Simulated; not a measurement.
Ag3+, 44 electrons, occupied as [Kr] 4d7 5s1 (not the ground configuration). Calculated with a radial shooting solver on a logarithmic mesh with Libxc functionals: scalar-relativistic Kohn-Sham, LDA (Slater exchange, Perdew-Wang correlation), spin-polarised, spherical densities, finite nucleus; open shells are filled with parallel spins first (spin-orbit coupling, left out, can overturn this in heavy ions); Fermi nuclear charge, rms radius 4.5454 fm.

Unscreened Slater integrals over Kohn-Sham orbitals (hartree). They are taken over the spin-up orbitals.

integral      value
F0(5s,5s)   0.40059
F0(5s,4d)   0.48033
G2(5s,4d)  0.077737
F0(5s,4p)   0.49610
G1(5s,4p)  0.038180
F0(5s,4s)   0.50106
G0(5s,4s)  0.025707
F0(4d,4d)   0.74328
F2(4d,4d)   0.37435
F4(4d,4d)   0.24642
F0(4d,4p)   0.81741
F2(4d,4p)   0.40862
G1(4d,4p)   0.51668
G3(4d,4p)   0.31731
F0(4d,4s)   0.84254
G2(4d,4s)   0.38431
F0(4p,4p)   0.91884
F2(4p,4p)   0.48206
F0(4p,4s)   0.95512
G1(4p,4s)   0.64866
F0(4s,4s)   0.99668

Derived for the open shells (J is the average intra-shell exchange parameter used in DFT+U). 4d: Racah B = F2/49 - 5 F4/441 = 0.004846 hartree, C = 35 F4/441 = 0.01956 hartree, C/B = 4.04, F4/F2 = 0.658, J = (F2 + F4)/14 = 0.04434 hartree.

Timing: the calculation behind this needed 0.13 s of wall time on one thread (processor not recorded).
